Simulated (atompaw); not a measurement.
## gadolinium: PAW (atompaw) pseudisation with PBE, scalar-relativistic reference atom.

* Element: Gd
* Generator: atompaw 4.2.0.5
* Type: PAW
* Functional: PBE
* Relativity: scalar-relativistic
* Frozen core: [Kr] 4d10 4f7
* Valence charge: 11
* Reference configuration: 5s2 5p6 5d0 6s0 6p0 (charge +3)
* Partial waves: 5s (bound): rc 2.25 bohr; 6s (bound, empty): rc 2.75 bohr; 5p (bound): rc 2.05 bohr; 6p (bound, empty): rc 2.75 bohr; 5d (bound, empty): rc 2.75 bohr; 5d channel at -1.05 Ry: rc 2.75 bohr
* Local potential: troulliermartins scheme with l = 3 at -0.5 Ry, radius 2.20 bohr
* Core correction: smooth core density matched at 2.30 bohr
* Augmentation charge: sinc compensation charge, radius 2.40 bohr; PAW radius 2.75 bohr; waves and projectors: custom polynom vanderbiltortho

All-electron outer shells of the reference configuration (PBE, scalar-relativistic, ld1.x):

| shell | level (eV) | outermost node (bohr) | outermost maximum (bohr) |
| --- | --- | --- | --- |
| 5s | -74.68 | 0.65 | 1.20 |
| 5p | -51.84 | 0.70 | 1.35 |
| 4f | -33.70 | – | 0.56 |
| 5d | -24.69 | 0.79 | 1.81 |
| 6s | -22.53 | 1.56 | 2.87 |
| 6p | -17.14 | 1.81 | 3.37 |

Task: Is a potential produced?

Result: No. atompaw 4.2.0.5 stopped with "atompaw: The overlap operator has at least one negative eigenvalue!": the overlap operator built from these waves and projectors is not positive definite.

Timing: the atompaw run behind this lasted 23 s of wall time on one thread (processor not recorded).
